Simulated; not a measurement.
Coupled-cluster diagnostics for the cluster Ag₂Br⁺ (the lowest singlet isomer of a short search).

Geometry of the singlet (PBE0-D4/def2-TZVP):

| atom | x (Å) | y (Å) | z (Å) |
| --- | --- | --- | --- |
| Ag1 | 1.533 | 0.896 | 1.139 |
| Ag2 | -1.863 | -0.020 | -0.990 |
| Br3 | 0.330 | -0.876 | -0.150 |

In the def2 sets Ag takes a core potential; there is no spin–orbit coupling. Correlated methods freeze 9 core orbitals; core or outer-core shells of Ag, Br are correlated, in sets that lack core-valence functions. The structure comes from a short search, and lower isomers may exist.

Task: Estimate the CCSD(T) correlation energy, the shares of MP2 and (T), T1 and the reference's ⟨S²⟩ for: charge 1, singlet, own geometry in def2-TZVPP; and the rough time on 4 threads of Arm Neoverse V1 on a shared host.

Result: 
| state | basis | correlation (eV) | MP2 share (%) | (T) share (%) | T1 | ⟨S²⟩ (pure) | wall time |
| --- | --- | --- | --- | --- | --- | --- | --- |
| charge 1, singlet, own geometry | def2-TZVPP | -42.257 | 100.8 | 2.9 | 0.013 | 0.00 (0.00) | 16 s |
Customary marks for T1 are 0.02 (closed shells), 0.045 (open shells) and about 0.05 (3d metals). T1 stays under 0.02 throughout.
